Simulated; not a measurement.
Consider the ligand exchange at a Ge–Se bond: `[SiH3][Se][GeH3]` + `NC#CO` → `NC#C[O][GeH3]` + `[SiH3][SeH]`.

Isolated molecules relaxed with PBE0-D4/def2-TZVP; ΔE leaves out vibrations. CCSD(T)/CBS adds triple-zeta CCSD(T) − MP2 to the extrapolated MP2 energy (def2 sets, frozen cores). Functionals use def2-TZVPP. B3LYP here is the variant with VWN-RPA as its local correlation; programs differ in this. For Ge, Se outer-core shells are correlated without core-valence functions, which leaves a few kJ/mol of doubt a bond. Scalar relativity is left out up to krypton. One conformer a species, not always the lowest.

`[SiH3][Se][GeH3]`:

Cartesian coordinates in Å:
```
Si -0.171 1.234 1.159
Se -0.171 1.144 -1.112
Ge 0.164 -1.187 -1.223
H -1.267 0.405 1.724
H -0.373 2.657 1.524
H 1.121 0.749 1.710
H -0.992 -1.911 -0.516
H 0.193 -1.538 -2.715
H 1.496 -1.554 -0.552
```

`NC#CO`:

```xyz
7

N     1.074    0.230   -1.149
C     0.135    0.061   -0.193
C    -0.639   -0.151    0.700
O    -1.576   -0.289    1.607
H     0.817   -0.116   -2.061
H     1.464    1.159   -1.200
H    -1.275   -0.894    2.295
```

`NC#C[O][GeH3]`:

Cartesian coordinates in Å:
```
N -1.671 2.010 0.897
C -0.605 1.251 0.543
C 0.392 0.644 0.256
O 1.480 -0.001 -0.049
Ge 1.252 -1.666 -0.739
H -2.213 1.640 1.663
H -2.265 2.282 0.127
H 0.511 -2.496 0.316
H 0.435 -1.515 -2.027
H 2.684 -2.148 -0.987
```

`[SiH3][SeH]`:

```xyz
6

Si   -0.194    0.152    0.520
Se    0.820    0.439   -1.501
H    -1.620   -0.227    0.364
H    -0.092    1.473    1.187
H     0.496   -0.881    1.331
H     0.591   -0.956   -1.901
```

CCSD(T)/CBS gives +32.4 kJ/mol.

Task: Another level gave +31.2 kJ/mol. Which?
A. B3LYP/def2-TZVPP
B. r2SCAN/def2-TZVPP
C. PBE-D4/def2-TZVPP
D. HF/def2-TZVPP

Result: B. r2SCAN 31.2, B3LYP 25.4, PBE-D4 37.5, HF/def2-TZVPP 21.0 kJ/mol.

Largest T1 diagnostic among the species: 0.013.

The D4 term adds +4.2 kJ/mol with B3LYP and +2.2 kJ/mol with PBE0; it sums over pairs of atoms, weighted by their polarisabilities, and B3LYP, whose exchange is more repulsive, gets the larger term. In def2-TZVPP, CCSD(T) changes the Hartree–Fock value by +6.2 kJ/mol (the triples alone add +0.4 kJ/mol) and MP2 changes it by +8.5 kJ/mol.

CCSD(T)/CBS has its own doubt, a few kJ/mol and more with outer-core shells, so smaller differences from it don't rank the levels.

Wall times of runs on species here (6 to 10 atoms): PBE-D4/def2-TZVPP single point (4 runs), 1.1 to 2.1 s each; PBE0-D4/def2-TZVPP single point (4 runs), 1.1 to 2.4 s each; PBE0-D4/def2-TZVP relaxation (4 runs), 6.5 to 20 s each; PBE0-D4/def2-TZVP vibrational analysis (3 runs), 33 to 96 s each; CCSD(T)/def2-TZVPP single point (4 runs), 10 s to 2.8 min each. They ran on 2 to 4 threads of various Arm Neoverse and Intel Xeon processors (where recorded). Some hosts were shared, so the times are rough. The program was a development build.
